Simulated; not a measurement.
Results at the PBE0-D4/def2-TZVP geometry: size of the dipole moment (B3LYP/def2-TZVPP) 1.84 D; size of the dipole moment (ωB97M-V/def2-TZVPP) 1.83 D; HOMO–LUMO gap (PBE/def2-TZVPP) 4.46 eV.

Each molecule was computed in one conformer, which needn't be the lowest.

Task: Which molecule gave them?
A. `[CH3][Sn]([CH3])([SH])[SH]`
B. `C[S][SnH2][S]C`
C. `C[O][SnH]([NH2])[O]C`
D. `[NH2][SnH]([F])[Cl]`

Result: A. The others give `C[O][SnH]([NH2])[O]C`: 1.51, 1.57, 4.59; `C[S][SnH2][S]C`: 2.17, 2.16, 3.98; `[NH2][SnH]([F])[Cl]`: 2.45, 2.43, 4.60.

B3LYP here is the variant with VWN-RPA as its local correlation; programs differ in this.

Wall time of a run on species here: PBE0-D4/def2-TZVP vibrational analysis, 2.2 min. It ran on 2 threads (processor not recorded). Development build of the program.
